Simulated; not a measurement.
Reaction (ligand exchange at a B–O bond): `B[O][Ga]([Cl])[O][SiH3]` + `CNC` → `BN(C)C` + `[OH][Ga]([Cl])[O][SiH3]`

Computed with an electronic-structure code on PBE0-D4/def2-TZVP structures; ΔE is electronic, products minus reactants. CCSD(T)/CBS is the MP2 limit (def2-TZVPP, def2-QZVPP) plus CCSD(T) − MP2 in def2-TZVPP, frozen cores. Functionals use def2-TZVPP. For Ga outer-core shells are correlated without core-valence functions, which leaves a few kJ/mol of doubt a bond. Scalar relativity is left out up to krypton. One conformer a species, not always the lowest.

`B[O][Ga]([Cl])[O][SiH3]`:

```xyz
11

B     0.560    0.978   -1.848
O     1.293    1.424   -0.810
Ga    1.051    0.959    0.899
Cl    2.188    1.967    2.354
O    -0.070   -0.298    1.382
Si   -1.133   -1.396    0.788
H     0.847    1.366   -2.947
H    -0.358    0.212   -1.680
H    -0.485   -2.257   -0.238
H    -1.588   -2.241    1.921
H    -2.305   -0.715    0.178
```

`CNC`:

```xyz
10

C    -0.423    1.087    0.316
N    -0.109    0.103   -0.694
C     0.588   -1.044   -0.160
H    -0.997    1.905   -0.125
H     0.505    1.512    0.712
H    -0.993    0.686    1.172
H    -0.956   -0.195   -1.158
H     1.570   -0.733    0.210
H     0.752   -1.781   -0.948
H     0.063   -1.539    0.675
```

`BN(C)C`:

Z-matrix (Å, degrees):
```
C
N 1 1.445
H 1 1.096 2 110.9
H 1 1.088 2 109.9 3 -120.3
H 1 1.096 2 110.9 3 119.4
C 2 1.445 1 113.1 3 -59.7
B 2 1.385 1 123.4 3 120.3
H 6 1.096 2 110.9 1 59.7
H 6 1.096 2 110.9 1 -59.6
H 6 1.088 2 109.9 1 -180.0
H 7 1.198 2 118.9 1 -180.0
H 7 1.198 2 118.9 1 0.0
```

`[OH][Ga]([Cl])[O][SiH3]`:

Cartesian coordinates in Å:
```
O -0.583 1.854 -2.244
Ga -0.675 0.431 -1.206
Cl -2.038 -1.121 -1.661
O 0.374 0.314 0.209
Si 0.644 -0.751 1.426
H 0.069 2.490 -1.939
H -0.565 -0.896 2.280
H 1.009 -2.090 0.888
H 1.765 -0.230 2.247
```

Question: Is it downhill or uphill in electronic energy at CCSD(T)/CBS, and by how much? (An estimate is asked.)

Answer: Computed: Downhill: ΔE = -31.6 kJ/mol.

Question: What do these levels give: r2SCAN-D4, ωB97X-V, ωB97M-V, MP2/def2-TZVPP, CCSD(T)/def2-TZVPP, CCSD/CBS(def2)? (Estimate.)

Answer: the program gave: r2SCAN-D4 -31.8, ωB97X-V -26.9, ωB97M-V -29.0, MP2/def2-TZVPP -32.6, CCSD(T)/def2-TZVPP -29.3, CCSD/CBS(def2) -28.7 kJ/mol.

Largest T1 diagnostic among the species: 0.014.

From PBE to PBE0 (25 % exact exchange), in def2-TZVPP and without D4, ΔE moves by +4.6 kJ/mol. In def2-TZVPP, CCSD(T) changes the Hartree–Fock value by −20.9 kJ/mol (the triples alone add −2.9 kJ/mol) and MP2 changes it by −24.2 kJ/mol.

Wall-clock times of runs on species here (9 to 12 atoms): PBE0-D4/def2-TZVPP single point (4 runs), 1.8 to 6.5 s each on 2 threads, plus one NVIDIA H100 GPU for one of the runs; wB97X-V/def2-TZVPP single point (4 runs), 4.9 to 17 s each on 2 threads, plus one NVIDIA H100 GPU for one of the runs; wB97M-V/def2-TZVPP single point (4 runs), 6 to 23 s each on 2 threads, plus one NVIDIA H100 GPU for one of the runs; PBE0-D4/def2-TZVP vibrational analysis (3 runs), 67 s to 5 min each on 2 threads, plus one NVIDIA H100 GPU for one of the runs. The processor was AMD EPYC 7R13 (where recorded). Some hosts and some GPUs were shared with other jobs. The program was a development build.
